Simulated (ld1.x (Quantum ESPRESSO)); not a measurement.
## Ra TM semilocal: all-electron and pseudo phase curves

| Item | Value |
| --- | --- |
| Element | radium |
| Generator | ld1.x (Quantum ESPRESSO) 7.5 |
| Type | norm-conserving Troullier–Martins (semilocal form) |
| Functional | PBE |
| Relativity | scalar-relativistic |
| Frozen core | [Rn] |
| Valence charge | 2 |
| Reference configuration | 6d0 7s0.5 7p0 (charge +1.5) |
| Partial waves | 7s (bound): rc 3.80 bohr; 6d (bound, empty): rc 3.00 bohr; 7p (bound, empty): rc 3.90 bohr |
| Local potential | the p channel |
| Core correction | a·sin(br)/r model core, default radius (core density twice the valence density) |

The phase is arctan(r·u′/u) with u = r·R(r), unwrapped; energies in Ry, scanned from -3 to 5 Ry. A pole is an energy at which the radial function vanishes at the test radius. The pseudo phase is shifted by a multiple of π to meet the all-electron one at the reference energy, and phase errors are pseudo minus all-electron; the curves can meet again beyond the range given. Levels narrower than the energy grid can be missing from the lists of poles.

| channel | radius (bohr) | reference energy (Ry) | poles, all-electron | poles, pseudo | unbroken range about the reference energy with phases within 0.05 rad | phase error 1 Ry above the reference energy (rad) |
| --- | --- | --- | --- | --- | --- | --- |
| s | 4.23 | -0.74 | 0.08, 3.83 | 0.02, 2.12, 4.84 | below 0.5 | -0.028 |
| p | 4.23 | -0.49 | -1.82, 0.98 | 0.12, 1.99 | -1.5 to -0.4 | -1.563 |
| d | 4.23 | -0.65 | -0.32, 2.48 | -0.32, 2.35 | below 0.7 | -0.009 |

Phases in the s channel:

| E (Ry) | all-electron | pseudo |
| --- | --- | --- |
| -3.00 | 1.409 | 1.401 |
| -2.52 | 1.378 | 1.374 |
| -2.04 | 1.334 | 1.330 |
| -1.56 | 1.243 | 1.238 |
| -1.08 | 0.886 | 0.879 |
| -0.60 | -1.100 | -1.102 |
| -0.12 | -1.511 | -1.524 |
| 0.36 | -1.633 | -1.668 |
| 0.84 | -1.735 | -1.910 |
| 1.32 | -1.945 | -4.224 |
| 1.80 | -3.376 | -4.635 |
| 2.28 | -4.431 | -4.744 |
| 2.76 | -4.594 | -4.860 |
| 3.24 | -4.662 | -5.540 |
| 3.72 | -4.704 | -7.624 |
| 4.20 | -4.739 | -7.779 |
| 4.68 | -4.774 | -7.839 |

Run time: the calculation behind this needed 2.1 s on one thread (processor not recorded).
